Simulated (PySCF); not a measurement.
Values are calculated unless marked as measured or tabulated.
GeCl3F

GeCl3F is a small molecule, neutral, singlet. The structure was relaxed in the gas phase by PBE0-D3(BJ)/def2-SVP. No frequency run checks that it is a minimum.

SMILES: [F][Ge]([Cl])([Cl])[Cl]

```xyz
5

Ge    0.046   -0.030   -0.003
F     1.581   -0.796    0.061
Cl    0.353    2.056    0.186
Cl   -1.118   -0.767    1.602
Cl   -0.838   -0.501   -1.867
```
Atoms count from 1 in this order.

Shieldings: GIAO PBE0/pcSseg-2.  Core levels by delta-SCF with SCAN, pcX-2 on the ionised atom and pcseg-1 elsewhere, spin-free X2C (2p3/2 is the spin-free 2p value less a third of a first-order spin-orbit splitting); from the vacuum level, for chosen atoms.

(1) Give the shieldings and core levels atom by atom.

(2) By CAM-B3LYP/def2-SVPD (TDDFT singlets, Tamm-Dancoff triplets, ionisation by delta-SCF), where does absorption start, and what does vertical ionisation take?

Answers

(1) 
| atoms | bonded to | σ (ppm) | δ (ppm) | core level (eV) |
| --- | --- | --- | --- | --- |
| Ge1 | 3 Cl + 1 F | 1274.9 | - | - |
| F2 | 1 Ge | 267.8 | - | 1s 692.52 |
| Cl3 Cl4 Cl5 | 1 Ge | 774.4 | - | 2p3/2 206.95 |

Values are those of this one static structure; atoms that internal rotation interchanges would show their mean in an NMR spectrum.

(2) The first singlet with intensity lies at 6.47 eV (f 0.015); what lies below it is dark. The lowest singlet lies at 6.23 eV (f 0.000), the strongest of the first 6 at 6.95 eV (f 0.047), the lowest triplet at 5.77 eV; vertical ionisation takes 12.31 eV.

Shieldings and excitations lack spin-orbit coupling, which matters at and next to atoms heavier than Zn.

The 3 runs behind this took 2.1 min in all, one thread each of Arm Neoverse V1 on a shared host, launched as `OMP_NUM_THREADS=1 python cluster_run.py task.json out`.
